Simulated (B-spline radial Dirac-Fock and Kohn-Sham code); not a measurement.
# Form factor and incoherent scattering function of Cf²⁹⁺

System: Cf²⁹⁺, configuration [Xe] 4f14 5d1.

The computed values come from a radial B-spline solver: Dirac-Fock orbitals of the configuration average with a finite nucleus. f₀ is the Fourier transform of the spherical electron density, S the Waller-Hartree incoherent function, and s = sin θ/λ. The electron scattering factor follows from the Mott-Bethe formula f_e = 0.023934 Å⁻¹·(Z − f₀)/s².

```csv
s (Å⁻¹),f₀,S,f_e (Å)
0,69.000,0.000,–
0.04,68.910,0.077,435.151
0.05,68.859,0.120,278.981
0.07,68.725,0.234,142.994
0.09,68.546,0.385,87.030
0.11,68.325,0.572,58.698
0.14,67.912,0.915,36.741
0.18,67.220,1.482,22.737
0.23,66.140,2.344,14.415
0.3,64.270,3.776,8.970
0.38,61.714,5.625,6.014
0.48,58.075,8.092,4.147
0.61,52.982,11.341,2.896
0.78,46.384,15.468,2.031
1,38.833,20.397,1.416
1.27,31.515,25.492,0.987
1.62,24.617,30.789,0.669
2.06,18.874,36.448,0.446
2.63,14.771,42.758,0.288
3.35,11.952,48.883,0.184
4.28,9.024,53.958,0.116
5.45,6.394,57.971,0.074
6.95,4.888,61.289,0.046
```

f₀ starts at the number of electrons, 69, and has fallen to half at s ≈ 1.16 Å⁻¹. The sum of ⟨r²⟩ over the electrons is 7.647 bohr². For an ion f_e diverges as s goes to zero, because of the net charge.
